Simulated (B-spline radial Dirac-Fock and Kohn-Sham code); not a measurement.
## Elastic and transport cross sections of thorium for electrons

The computed values come from a B-spline atomic structure program: relativistic (Dirac) partial waves in the static field of the Dirac-Fock atom with Furness-McCarthy exchange, without polarisation or absorption potentials. Below a few hundred eV the neglected polarisation potential matters, most of all at small angles. σ_tr1 and σ_tr2 weight the cross section with 1 − P₁ and 1 − P₂ of cos θ; "backward" is the share scattered beyond 90°.

```csv
energy (eV),σ (a₀²),σ_tr1 (a₀²),σ_tr2 (a₀²),σ/σ_tr1,backward (%)
176,28.3,8.53,12.5,3.32,9.2
200,27.6,7.35,11.2,3.75,7.3
214,27.3,6.86,10.6,3.99,6.7
248,26.9,6.03,9.55,4.46,6.1
275,26.5,5.61,8.92,4.73,6.2
280,26.5,5.55,8.82,4.77,6.2
296,26.3,5.37,8.51,4.89,6.4
300,26.2,5.33,8.44,4.92,6.4
425,24.3,4.55,6.68,5.34,7.6
494,23.1,4.26,5.93,5.43,7.8
500,23.0,4.24,5.87,5.44,7.8
577,21.8,3.95,5.17,5.51,7.8
707,20.0,3.52,4.23,5.66,7.4
736,19.6,3.44,4.06,5.70,7.4
918,17.6,2.95,3.20,5.97,6.9
1000,16.9,2.77,2.91,6.11,6.7
1500,13.8,1.94,1.89,7.11,5.9
2000,11.9,1.45,1.42,8.21,5.2
2110,11.6,1.37,1.35,8.46,5.1
2190,?,?,?,?,?
2430,10.7,1.17,1.18,9.18,4.6
```

**Question.** Fill in the row for 2.19 keV.

**Answer.** σ = 11.3 a₀², σ_tr1 = 1.31 a₀², σ_tr2 = 1.30 a₀², σ/σ_tr1 = 8.64, backward 4.9 %. The ratio σ/σ_tr1 is roughly the number of elastic collisions that randomise the direction.
